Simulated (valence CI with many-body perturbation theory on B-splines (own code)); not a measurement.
## Valence orbitals of Rn21+

Level of theory: configuration interaction combined with many-body perturbation theory (CI+MBPT): five valence electrons over a frozen Dirac-Fock core [Kr] 4d10 4f14, a basis of 11 s, 11 p, 10 d, 8 f, 5 g, 2 h functions for each j, with the one-electron correlation potential Σ1 (screened to all orders), the two-electron term Σ2, the three-electron term Σ3, Breit, model QED; selected single and double excitations, second order for the rest, scaled by the run's own slope (own B-spline code, finite nucleus).

No measured spectrum was set against this ion. As an estimate, levels hold to about 250 cm⁻¹ or 0.2 % of their energy and the worst to 1 %, as in measured heavy ions of charge 2 to 7; those with d or f electrons hold less well. The list stops below the first excitations out of the core.

These are the spectroscopic orbitals of the CI (the correlating ones are not listed), shaped by the core and the other valence electrons. h is the expectation value of the core's Dirac-Fock operator, without the valence repulsion; Σ1 is computed up to l = 3 at one energy for each symmetry, that of its lowest orbital but kept below the first core excitation, so for empty shells it is not the orbital's own correlation shift; Breit and QED include the response of the core.

```tsv
Orbital	h (hartree)	Σ1 (cm⁻¹)	Breit (cm⁻¹)	QED (cm⁻¹)	⟨r⟩ (bohr)
5s1/2	-28.481	-23679	4972	4219	0.7240
6s1/2	-16.805	-7287	2073	1751	1.243
7s1/2	-11.137	-3322	1046	896	1.900
8s1/2	-7.9351	-1844	614	526	2.690
9s1/2	-5.9428	-1141	392	336	3.615
10s1/2	-4.6178	-758	266	228	4.676
5p1/2	-26.416	-22751	7518	340	0.7481
6p1/2	-15.803	-7037	3125	139	1.295
7p1/2	-10.583	-3311	1623	73.4	1.972
8p1/2	-7.5957	-1868	968	43.8	2.783
9p1/2	-5.7201	-1168	624	28.3	3.730
10p1/2	-4.4639	-783	427	19.3	4.813
5p3/2	-24.736	-17969	3834	588	0.8035
6p3/2	-15.037	-5938	1656	252	1.365
7p3/2	-10.163	-2872	992	135	2.057
8p3/2	-7.3401	-1645	598	81.6	2.883
9p3/2	-5.5527	-1039	389	53.1	3.845
10p3/2	-4.3483	-701	267	36.5	4.944
5d3/2	-21.477	-14144	2503	-166	0.8619
6d3/2	-13.421	-5087	1134	-75.0	1.471
7d3/2	-9.2479	-2614	636	-42.0	2.204
8d3/2	-6.7703	-1550	395	-26.0	3.072
9d3/2	-5.1739	-1002	262	-17.2	4.077
5d5/2	-21.162	-13291	1548	-24.3	0.8776
6d5/2	-13.27	-4863	703	-11.3	1.490
7d5/2	-9.162	-2513	404	-6.3	2.226
8d5/2	-6.7167	-1494	251	-3.9	3.098
9d5/2	-5.1381	-967	166	-2.6	4.106
5f5/2	-17.219	-8938	453	-112	0.9892
6f5/2	-11.318	-3980	249	-58.3	1.658
7f5/2	-8.0387	-2221	151	-34.6	2.455
8f5/2	-6.0089	-1382	98.5	-22.2	3.388
5f7/2	-17.145	-8724	81.7	-68.0	0.9950
6f7/2	-11.28	-3895	45.4	-35.9	1.665
7f7/2	-8.0162	-2175	28.6	-21.4	2.463
8f7/2	-5.9945	-1353	18.6	-13.8	3.397
5g7/2	-13.778		37.6	-5.1	1.127
6g7/2	-9.5946		24.8	-5.5	1.844
7g7/2	-7.0335		15.0	-4.5	2.700
5g9/2	-13.777		-36.3	0.7	1.128
6g9/2	-9.5927		-36.3	-1.8	1.845
7g9/2	-7.0318		-28.0	-1.9	2.701
6h9/2	-9.2064				1.753
6h11/2	-9.2051				1.754
```

Among the shells of the start configuration 5s2 5p3, Σ1 is largest in size for 5s1/2, where it is 0.38 % of h.

Lowest root of each symmetry, sizes in configuration state functions:

| J | Parity | Roots | Reference | Variational | Second order | Change by selected CI (cm⁻¹) | Change by second order (cm⁻¹) |
| --- | --- | --- | --- | --- | --- | --- | --- |
| 3/2 | even | 2 | 166 | 31997 | 1137927 | -8745 | -56 |
| 5/2 | even | 2 | 178 | 31987 | 1606856 | -6986 | -112 |
| 1/2 | odd | 1 | 79 | 15079 | 504700 | -9748 | -37 |
| 3/2 | odd | 3 | 126 | 29718 | 1209953 | -8558 | -34 |
| 5/2 | odd | 1 | 122 | 23416 | 1221831 | -8206 | -56 |

Cost: a run of the calculation behind this took 2.3 min on one thread of Arm Neoverse V1. The host was shared with other jobs.
